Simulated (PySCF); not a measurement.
Level of theory: TPSSh-D3(BJ)/def2-TZVP // BP86-D3(BJ)/def2-SVP (PySCF 2.14.0). Isolated molecules, 0 K electronic values unless said otherwise. One relaxed conformer stands for a flexible species; it need not be the lowest. 

Reference species: [Hf(Cl)3(OCH3)] (neutral, multiplicity 1).

```yaml
LUMO: -1.84 eV
HOMO–LUMO gap: 6.51 eV
HOMO: -8.35 eV
mean_distance_from_the_central_atom_to_its_bonded_neighbours: 2.243 Å
```

Changed species: [Hf(Cl)4] (0 of 4 Cl replaced by OCH3; the reference has 1 of 4 Cl replaced by OCH3).

**Question.** Predict the effect on the LUMO, HOMO–LUMO gap, HOMO and mean distance from the central atom to its bonded neighbours.

**Answer.** the LUMO decreases by 0.84 eV, to -2.68 eV; the HOMO–LUMO gap decreases by 0.20 eV, to 6.31 eV; the HOMO falls by 0.64 eV, to -8.99 eV; the mean distance from the central atom to its bonded neighbours rises by 0.095 Å, to 2.338 Å.
